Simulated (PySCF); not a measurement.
Point groups of optimised structures. Theory: PBE0/pcSseg-1 in PySCF (dipole) on a GFN2-xTB geometry, gas phase. The symmetry is that of the one conformer found, every atom within 0.08 Å of its image; none is proved a minimum here.

(1) Point group, rotor type and polarity of `[CH3:1][CH2:2][O:3][C:4](=[O:5])[c:6]1[cH:7][cH:8][c:9]([F:10])[cH:11][cH:12]1` with C1–C2–O3–C4 180°, C2–O3–C4–O5 0°, O3–C4–C6–C7 180°?

(2) `[Cl:1][CH:2]1[CH2:3][CH2:4][CH2:5][CH2:6][CH2:7]1` with Cl1–C2–C3–C4 68°, C2–C3–C4–C5 56°, C3–C4–C5–C6 -58°, C4–C5–C6–C7 58°: symmetry, top, dipole?

(3) Point group, rotor type and polarity of `[CH3:1][CH2:2][O:3][C:4](=[O:5])[c:6]1[cH:7][cH:8][cH:9][c:10]([F:11])[cH:12]1` with C1–C2–O3–C4 180°, C2–O3–C4–O5 0°, O3–C4–C6–C7 180°?

Results:

(1) Cs; near-prolate asymmetric top; symmetry number 1; 2 operations, which sort the 21 atoms into 19 sets; dipole 2.14 D, in the ab plane, which is the mirror; A, B, C = 2609, 435.1, 374.7 MHz; heavy atoms equivalent by symmetry: none.

(2) Cs; asymmetric top; symmetry number 1; 2 operations, which sort the 18 atoms into 12 sets; dipole 2.10 D, in the ac plane, which is the mirror; A, B, C = 3241, 1807, 1553 MHz.

(3) Cs; asymmetric top; symmetry number 1; 2 operations, which sort the 21 atoms into 19 sets; dipole 0.70 D, in the ab plane, which is the mirror; heavy atoms equivalent by symmetry: none.

Cost: 3 timed runs behind this (PBE0/pcSseg-1 NMR shielding; inputs of 18 to 21 atoms) took 41 to 68 s of wall time each, on one thread (processor not recorded).
